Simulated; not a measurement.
C7H5CoO2⁺, that is CoCp(CO)2 with one electron fewer. Total charge 1; doublet. Geometry PBE-D4/def2-SVP, that of the neutral singlet; atoms count from 1.

| atom | x (Å) | y (Å) | z (Å) |
| --- | --- | --- | --- |
| Co1 | -0.244 | 0.153 | 0.648 |
| C2 | 0.297 | 0.965 | -1.171 |
| C3 | -0.767 | 0.010 | -1.396 |
| C4 | -0.308 | -1.244 | -0.919 |
| C5 | 1.053 | -1.074 | -0.431 |
| C6 | 1.440 | 0.282 | -0.624 |
| H7 | 0.249 | 2.035 | -1.412 |
| H8 | -1.752 | 0.229 | -1.824 |
| H9 | -0.875 | -2.182 | -0.907 |
| H10 | 1.674 | -1.867 | 0.004 |
| H11 | 2.407 | 0.731 | -0.371 |
| C12 | -0.816 | 1.599 | 1.397 |
| O13 | -1.198 | 2.579 | 1.897 |
| C14 | -0.497 | -0.789 | 2.073 |
| O15 | -0.665 | -1.425 | 3.035 |

**Question.** Estimate the Mulliken populations from the PBE0/def2-TZVP orbitals of the program.

**Answer.** 
```
atom  charge (e)  spin (α − β)  d electrons
 Co1        0.48          0.82         7.69
  C2       -0.05         -0.04            –
  C3       -0.10          0.07            –
  C4       -0.07          0.03            –
  C5       -0.06         -0.02            –
  C6       -0.11          0.11            –
  H7        0.20          0.00            –
  H8        0.20          0.00            –
  H9        0.20          0.00            –
 H10        0.20          0.00            –
 H11        0.20          0.00            –
 C12       -0.05         -0.05            –
 O13        0.01          0.06            –
 C14       -0.04         -0.04            –
 O15        0.01          0.06            –
```
Mulliken values and Mayer orders depend strongly on the basis.

**Question.** Where does the spin sit?

**Answer.** Summed by element: Co 0.82, C 0.06, H -0.01, O 0.12, of 1 unpaired in all. Largest on single atoms: Co1 0.82, C6 0.11, C3 0.07.

**Question.** And the Mayer bond orders between bonded heavy atoms (over 0.3)?

**Answer.** Co1–C2 0.47 (2.06 Å); Co1–C3 0.42 (2.12 Å); Co1–C4 0.44 (2.10 Å); Co1–C5 0.45 (2.09 Å); Co1–C6 0.41 (2.11 Å); Co1–C12 0.75 (1.73 Å); Co1–C14 0.75 (1.73 Å); C2–C3 1.13 (1.45 Å); C2–C6 1.18 (1.44 Å); C3–C4 1.29 (1.42 Å); C4–C5 1.08 (1.46 Å); C5–C6 1.26 (1.42 Å); C12–O13 2.40 (1.16 Å); C14–O15 2.40 (1.16 Å).
